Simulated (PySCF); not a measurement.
Input for PySCF:
```python
from pyscf import gto, scf, dft

mol = gto.Mole()
mol.atom = '''
    B     0.646870   -0.102911    0.453056
    N    -0.557219    0.030554   -0.109896
    H     1.468953    0.067312   -0.423870
    H    -0.802769    0.233367   -1.072139
'''
mol.basis = 'def2-sv(p)'
mol.charge = 0
mol.spin = 4
mol.verbose = 4
mol.build()

mf = dft.ROKS(mol)
mf.xc = 'm062x'
mf.kernel()
```

Task: What does this run give for the dipole moment, Mulliken (on the basis functions themselves) charges in atom order, <S^2>, nuclear repulsion energy, number of basis functions, total energy?

Result: 
```
Quantity                                                                                          Value
------------------------------------------------------------------  -----------------------------------
dipole moment                                                                                    4.26 D
Mulliken (on the basis functions themselves) charges in atom order  B1 -0.58, N2 0.18, H3 0.11, H4 0.29
<S^2>                                                                                             6.000
nuclear repulsion energy                                                                     22.9700 Eh
number of basis functions                                                                            32
total energy                                                                                -80.3213 Eh
```

These values belong to the state on which the SCF converged, which isn't shown to be the lowest.
